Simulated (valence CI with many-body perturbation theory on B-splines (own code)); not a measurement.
# Questions on Rn¹⁵⁺

Level of theory: valence CI with perturbative core correlation (CI+MBPT): three valence electrons over a frozen Dirac-Fock core [Xe] 4f14, a basis of 9 s, 9 p, 10 d, 8 f, 5 g, 3 h, 1 i functions for each j, with the one-electron correlation potential Σ1 (screened to all orders), the two-electron term Σ2, the three-electron term Σ3, Breit, model QED; selected single and double excitations, second order for the rest (own B-spline code, finite nucleus).

No measured spectrum was set against this ion. As an estimate, terms of the open shell hold to 2 to 4 % of their energy, and close levels can change places. The list stops below the first excitations out of the core. Only levels of the ground parity were solved; by the run's estimate the other parity begins above the list, which can be wrong where configurations are misplaced.

Levels are named by their leading jj configuration (3d3/2^4 stands for four electrons in 3d with j = 3/2), which in mixed levels can hold well under half, so a name can repeat and another be missing.

Rates and lifetimes use the calculated energies. Strong lines usually hold to 10 to 20 %, long lifetimes can be off by a factor of two.

(1) What is the ground level?

(2) How well does LS coupling describe the low levels?

(3) Name the longest-lived excited levels whose lifetime is computed, and their main decay.

(4) What is the ionisation energy?

Answers

(1) (5d3/2^3) J=3/2, composition 58 % 5d³ ⁴F + 31 % 5d³ ²D + 8 % 5d³ ²P, g = 0.639.

(2) Among the lowest 19 levels the leading LS term, summed over configurations, holds 60 % on average. For single configurations the figures are 60 % in LS and 90 % in jj coupling. Terms mix most in the J = 3/2 level at 46079 cm⁻¹, where the leading one holds 41 %.

(3) (5d3/2^2 5d5/2) J=9/2 at 51998 cm⁻¹ lives 6.85 s, mostly by M1 to (5d3/2^2 5d5/2) J=7/2.

(4) 318.32 eV; NIST lists 317 ± 3 eV (theoretical).

Timing: the run behind this took 1.7 min on one thread of Arm Neoverse V1. The host was shared with other jobs, which can slow a run.
